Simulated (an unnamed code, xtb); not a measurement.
Ligand exchange: C2H6ClGa + KNH2 → C2H8GaN + KCl

Species: C2H6ClGa `C[CH2][GaH][Cl]`, singlet; KNH2 `[NH2][K]`, singlet; C2H8GaN `C[CH2][GaH][NH2]`, singlet; KCl, singlet. The partners trade Cl for NH2: Ga–Cl and K–NH2 bonds give way to Ga–NH2 and K–Cl.

Shapes, held fixed at every level: PBE0-D4/def2-TZVP. Flexible molecules stand in one conformer, not always the lowest. Programs: unnamed code, xtb 6.7.1. The zero-point and thermal change to 298 K, harmonic and unscaled (PBE0-D4/def2-TZVP), is +6.8 kJ/mol.

```
              level                    kind  ΔH(298 K) (kJ/mol)  less CCSD(T)/def2-TZVPP core time (sum over the molecules)
           GFN1-xTB          semi-empirical              -130.0                    +20.3                                  –
   SPW92/def2-TZVPP                     LDA              -146.3                     +4.0                               15 s
B3LYP-D4/def2-TZVPP           global hybrid              -146.6                     +3.7                               43 s
BHLYP-D4/def2-TZVPP           global hybrid              -156.6                     -6.3                               30 s
 wB97X-V/def2-TZVPP  range-separated hybrid              -152.9                     -2.6                               76 s
  B2PLYP/def2-TZVPP           double hybrid              -147.8                     +2.5                               50 s
       MP2/def2-SVP     perturbation theory              -158.3                     -8.0                                  –
   CCSD(T)/def2-SVP   coupled cluster or CI              -155.3                     -5.0                               56 s
 CCSD(T)/def2-TZVPP   coupled cluster or CI              -150.3                      0.0                             30 min
```

The highest level, CCSD(T)/def2-TZVPP, gives ΔH(298 K) = -150.3 kJ/mol; the levels span -158.3 to -130.0. The column of differences is taken from that level and isn't an error. No measured value is set beside it here. Relativity is left out for Ga. Outer-core shells of Ga, K are correlated, in sets that cover them unevenly. Core time is wall time times threads, on shared x86 and Arm servers, and rough.

Run times, on various AMD EPYC, Arm Neoverse and Intel Xeon processors (where recorded): CCSD(T)/def2-SVP single point in the unnamed code (4 runs, 2 to 12 atoms), 0.4 to 8 s each on 2 to 4 threads; wB97X-V/def2-TZVPP single point in the unnamed code (4 runs, 2 to 12 atoms), 2 to 8.5 s each on 2 to 4 threads; CCSD(T)/def2-TZVPP single point in the unnamed code (4 runs, 2 to 12 atoms), 1.1 s to 3.9 min each on 2 to 4 threads. Each time covers all that its run computed. Some hosts were shared with other jobs. The unnamed code was a development build.
